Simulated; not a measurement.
The numbers below are computed, except where a source is named.
Species: Mc I. Configuration: [Rn] 5f14 6d10 7s2 7p3 (a chosen configuration; the ground configuration is not known).

Code: a radial shooting solver on a logarithmic mesh with Libxc functionals. Model: scalar-relativistic Kohn-Sham, PBEsol, spin-unpolarised, spherical densities, finite nucleus; Fermi nuclear charge, rms radius 6.1 fm (estimated from 0.836 A^(1/3) + 0.57 fm).

Energy parts (hartree):
| part | energy |
|---|---|
| total | -50415.3934 |
| kinetic | 68402.5225 |
| electron-nucleus | -135862.8806 |
| Hartree | 17752.6028 |
| exchange-correlation | -707.6381 |

Orbitals (lengths in bohr, moments of r in powers of bohr; r(max) is where P^2 peaks):
| orbital | occ. | eigenvalue (hartree) | r(max) | <1/r> | <r> |
|---|---|---|---|---|---|
| 1s | 2 | -7599.336 | 0.004879 | 201.2 | 0.009302 |
| 2s | 2 | -1568.491 | 0.03247 | 47.46 | 0.03911 |
| 2p | 6 | -1154.501 | 0.03070 | 32.56 | 0.04013 |
| 3s | 2 | -423.3501 | 0.09461 | 16.76 | 0.1025 |
| 3p | 6 | -313.3554 | 0.1042 | 12.76 | 0.1132 |
| 3d | 10 | -250.3172 | 0.08664 | 11.41 | 0.1048 |
| 4s | 2 | -122.7435 | 0.2100 | 7.303 | 0.2186 |
| 4p | 6 | -87.20186 | 0.2377 | 5.820 | 0.2479 |
| 4d | 10 | -63.25708 | 0.2408 | 5.188 | 0.2563 |
| 4f | 14 | -41.53304 | 0.2023 | 4.818 | 0.2425 |
| 5s | 2 | -32.85648 | 0.4170 | 3.472 | 0.4292 |
| 5p | 6 | -20.93054 | 0.4818 | 2.798 | 0.5004 |
| 5d | 10 | -12.11314 | 0.5290 | 2.394 | 0.5623 |
| 6s | 2 | -6.48883 | 0.8167 | 1.606 | 0.8614 |
| 5f | 14 | -4.11280 | 0.5769 | 1.973 | 0.6558 |
| 6p | 6 | -3.15784 | 0.9938 | 1.230 | 1.077 |
| 6d | 10 | -0.79925 | 1.253 | 0.8816 | 1.470 |
| 7s | 2 | -0.68011 | 1.806 | 0.6262 | 2.054 |
| 7p | 3 | -0.15660 | 2.646 | 0.3849 | 3.268 |

The highest occupied level is 7p at -4.261 eV. The density falls to 0.001 e/bohr^3 at r = 4.92 bohr. Summed over all electrons, <r^2> = 95.67 bohr^2, which gives a Langevin (diamagnetic) susceptibility term of -75.8 x 10^-6 cm^3/mol.

Cost: the calculation behind this took 0.18 s of wall time on one thread (processor not recorded).
